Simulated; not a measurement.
Pu1.25+, 92.75 electrons, occupied as [Rn] 5f(up 3, down 3) 7s(up 0.75, down 0) (fractional occupations, a model configuration). Calculated with a radial shooting solver on a logarithmic mesh with Libxc functionals: scalar-relativistic Kohn-Sham, PBEsol, spin-polarised, spherical densities, point nucleus.

Unscreened Slater integrals over Kohn-Sham orbitals (eV). They are taken over the spin-up orbitals.

integral,value
"F0(5f,5f)",17.818
"F2(5f,5f)",8.5737
"F4(5f,5f)",5.5073
"F6(5f,5f)",4.0113
"F0(5f,7s)",8.3393
"G3(5f,7s)",0.65116
"F0(5f,6p)",15.100
"F2(5f,6p)",6.8614
"G2(5f,6p)",4.9497
"G4(5f,6p)",3.5589
"F0(5f,6s)",17.371
"G3(5f,6s)",5.6844
"F0(7s,7s)",6.6860
"F0(7s,6p)",8.1396
"G1(7s,6p)",0.87217
"F0(7s,6s)",8.3458
"G0(7s,6s)",0.34315
"F0(6p,6p)",13.808
"F2(6p,6p)",7.5239
"F0(6p,6s)",15.180
"G1(6p,6s)",9.3392
"F0(6s,6s)",17.268

Derived for the open shells (J is the average intra-shell exchange parameter used in DFT+U). 5f: F4/F2 = 0.642, F6/F2 = 0.468, J = (286 F2 + 195 F4 + 250 F6)/6435 = 0.7038 eV.

Time and hardware: the calculation behind this needed 0.68 s of wall time on one thread (processor not recorded).
